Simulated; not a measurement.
CH5NSiTe can be A, `N=C[Te][SiH3]`, or B, `N=C([SiH3])[TeH]`.

Calculated with an electronic-structure code (gas phase, PBE0-D4/def2-TZVP geometries, no zero-point term in ΔE). CBS: MP2 limit from def2 TZ/QZ plus the TZ coupled-cluster correction, frozen cores. Functionals use def2-TZVPP. B3LYP here is the variant with VWN-RPA as its local correlation; programs differ in this. def2 core potentials past Kr. For Te outer-core shells are correlated without core-valence functions, which leaves a few kJ/mol of doubt a bond. One conformer a species, not always the lowest.

Problem. Which isomer does CCSD(T)/CBS put lower? Give the gap. (Best estimate.)

Solution. The program gave: A, by 62.7 kJ/mol.

Problem. Give E(B) − E(A) in kJ/mol with B3LYP-D4, CCSD(T)/def2-TZVPP, HF/def2-TZVPP, r2SCAN-D4, CCSD/def2-TZVPP, PBE0-D4, B2PLYP. (An estimate is asked.)

Solution. Computed: B3LYP-D4 60.9, CCSD(T)/def2-TZVPP 59.3, HF/def2-TZVPP 60.8, r2SCAN-D4 66.5, CCSD/def2-TZVPP 58.5, PBE0-D4 67.2, B2PLYP 62.5. None reverses the order clearly.

Largest T1 diagnostic: 0.014.

Wall-clock times of runs on species here (9 atoms): PBE0-D4/def2-TZVPP single point (2 runs), 2 to 2.8 s each; CCSD(T)/def2-TZVPP single point (2 runs), 88 s to 2.1 min each. They ran on 4 threads of Arm Neoverse V1 or Arm Neoverse V2. The hosts were shared, and the program was a development build.
